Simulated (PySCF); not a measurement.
## Quadrupole couplings in SMILES BrC1CCCCC1, C$_{6}$H$_{11}$Br

Molfile (atoms numbered from 1):
```
C6H11Br
     RDKit          3D

 18 18  0  0  0  0  0  0  0  0999 V2000
    1.3941    1.2666    1.2719 Br  0  0  0  0  0  0  0  0  0  0  0  0
    0.9446    0.6122   -0.5382 C   0  0  0  0  0  0  0  0  0  0  0  0
   -0.3207    1.2917   -1.0381 C   0  0  0  0  0  0  0  0  0  0  0  0
   -1.5745    0.8090   -0.3175 C   0  0  0  0  0  0  0  0  0  0  0  0
   -1.6908   -0.7115   -0.3593 C   0  0  0  0  0  0  0  0  0  0  0  0
   -0.4378   -1.3811    0.1967 C   0  0  0  0  0  0  0  0  0  0  0  0
    0.8163   -0.9030   -0.5257 C   0  0  0  0  0  0  0  0  0  0  0  0
    1.8136    0.9237   -1.1326 H   0  0  0  0  0  0  0  0  0  0  0  0
   -0.2162    2.3850   -0.9675 H   0  0  0  0  0  0  0  0  0  0  0  0
   -0.4009    1.0508   -2.1147 H   0  0  0  0  0  0  0  0  0  0  0  0
   -1.5360    1.1480    0.7319 H   0  0  0  0  0  0  0  0  0  0  0  0
   -2.4636    1.2786   -0.7676 H   0  0  0  0  0  0  0  0  0  0  0  0
   -2.5812   -1.0426    0.1989 H   0  0  0  0  0  0  0  0  0  0  0  0
   -1.8435   -1.0357   -1.4051 H   0  0  0  0  0  0  0  0  0  0  0  0
   -0.3410   -1.1482    1.2708 H   0  0  0  0  0  0  0  0  0  0  0  0
   -0.5164   -2.4770    0.1198 H   0  0  0  0  0  0  0  0  0  0  0  0
    1.7219   -1.3558   -0.0955 H   0  0  0  0  0  0  0  0  0  0  0  0
    0.7750   -1.2224   -1.5840 H   0  0  0  0  0  0  0  0  0  0  0  0
  1  2  1  0
  2  3  1  0
  3  4  1  0
  4  5  1  0
  5  6  1  0
  6  7  1  0
  7  2  1  0
  2  8  1  0
  3  9  1  0
  3 10  1  0
  4 11  1  0
  4 12  1  0
  5 13  1  0
  5 14  1  0
  6 15  1  0
  6 16  1  0
  7 17  1  0
  7 18  1  0
M  END
```

Level of theory for the field gradients with picture change: PBE/pcJ-1 (dyall-v2z on Br), spin–orbit X2C-1e with SNSO screening, no solvent, Gaussian nuclear model, PBE0-D3(BJ)/def2-SVP geometry (PySCF 2.14 with density-fitted X2C routines).

Quadrupole moments (barn): 79Br 0.313. With this set bromine couplings come out about 5 to 10 % above microwave values.

Question: Give Vzz, the asymmetry η and eQq/h.

Answer: 
```csv
nucleus,atoms,Vzz (au),η,eQq/h (MHz)
79Br,Br1,7.525,0.01,553.4
```

Question: Where would the pure NQR of 79Br at Br1 lie?

Answer: I = 3/2: ν = ½|eQq/h|(1 + η²/3)^½ = 277 MHz, an estimate for the free molecule; solids mostly lie some per cent lower.

Question: What do the heavy atoms' gradients become without picture change?

Answer: 
| atoms | with picture change | without |
| --- | --- | --- |
| Br1 | 7.525 | 7.777 |

Vzz in au. Without picture change the untransformed operator acts on decoupled orbitals, whose amplitude near the nucleus is too large.

The PBE/pcJ-1 Br:dyall-v2z NMR shielding run behind this (18 atoms in its input) took 2 min of wall time on one thread of Intel Xeon Platinum 8488C, with a peak memory of 1.8 GiB. The host was shared with other jobs.
